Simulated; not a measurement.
Species: the actinium ion Ac31+. Configuration: [Kr] 4d10 4f12. All-electron calculation, Dirac Kohn-Sham, PBE, spin-unpolarised, spherical densities, finite nucleus; open shells are shared between the two j in proportion to 2j + 1; Fermi nuclear charge, rms radius 5.6697 fm. Program: a radial shooting solver on a logarithmic mesh with Libxc functionals.

Normalised radial functions P(r) = r R(r) (large component), r in bohr:

r,4p1/2,4d5/2,5p1/2
0.001598,0.0692,0.0001,0.0394
0.001816,0.0786,0.0002,0.0448
0.002064,0.0895,0.0002,0.0510
0.002346,0.1021,0.0003,0.0582
0.002666,0.1167,0.0005,0.0665
0.003055,0.1348,0.0007,0.0768
0.003472,0.1545,0.0010,0.0880
0.003946,0.1774,0.0015,0.1010
0.004485,0.2037,0.0021,0.1160
0.005138,0.2361,0.0030,0.1345
0.005839,0.2711,0.0043,0.1544
0.006637,0.3110,0.0062,0.1771
0.007543,0.3560,0.0087,0.2026
0.008573,0.4063,0.0123,0.2312
0.009822,0.4653,0.0177,0.2646
0.01116,0.5254,0.0248,0.2987
0.01269,0.5889,0.0346,0.3346
0.01442,0.6538,0.0478,0.3712
0.01639,0.7171,0.0658,0.4067
0.01878,0.7780,0.0915,0.4406
0.02134,0.8235,0.1237,0.4655
0.02426,0.8504,0.1656,0.4795
0.02757,0.8504,0.2192,0.4777
0.03133,0.8145,0.2865,0.4550
0.0359,0.7267,0.3746,0.4021
0.0408,0.5894,0.4740,0.3208
0.04637,0.3950,0.5881,0.2069
0.0527,0.1453,0.7134,0.0619
0.0599,-0.1490,0.8432,-0.1073
0.06862,-0.4870,0.9734,-0.2988
0.07799,-0.7943,1.0721,-0.4682
0.08864,-1.0468,1.1275,-0.6003
0.1007,-1.1962,1.1170,-0.6653
0.1145,-1.1968,1.0189,-0.6365
0.1312,-0.9993,0.8006,-0.4849
0.1491,-0.6221,0.4833,-0.2313
0.1695,-0.0906,0.0699,0.1010
0.1926,0.5280,-0.4071,0.4565
0.2189,1.1396,-0.8973,0.7599
0.2508,1.6688,-1.3634,0.9356
0.285,1.9667,-1.6863,0.8966
0.324,2.0297,-1.8509,0.6361
0.3682,1.8719,-1.8403,0.1852
0.4218,1.5307,-1.6556,-0.4078
0.4794,1.1364,-1.3660,-0.9487
0.5449,0.7560,-1.0263,-1.3508
0.6193,0.4469,-0.6972,-1.5314
0.7039,0.2321,-0.4242,-1.4722
0.8064,0.0989,-0.2186,-1.2026
0.9166,0.0374,-0.1014,-0.8559
1.042,0.0118,-0.0401,-0.5230
1.184,0.0030,-0.0132,-0.2714
1.346,0.0006,-0.0036,-0.1178
1.542,0.0001,-0.0007,-0.0391
1.752,0.0000,-0.0001,-0.0110
1.991,0.0000,0.0000,-0.0024

4p1/2: eigenvalue -1965.1 eV, 2 radial nodes at r = 0.0563, 0.173 bohr, <r> = 0.330 bohr, 90 % of the charge inside 0.478 bohr. 4d5/2: eigenvalue -1492.4 eV, 1 radial node at r = 0.173 bohr, <r> = 0.368 bohr, 90 % of the charge inside 0.540 bohr. 5p1/2 (empty): eigenvalue -974.13 eV, 3 radial nodes at r = 0.0553, 0.163, 0.385 bohr, <r> = 0.644 bohr, 90 % of the charge inside 0.901 bohr.

The calculation behind this took 0.12 s (wall time) on one thread (processor not recorded).
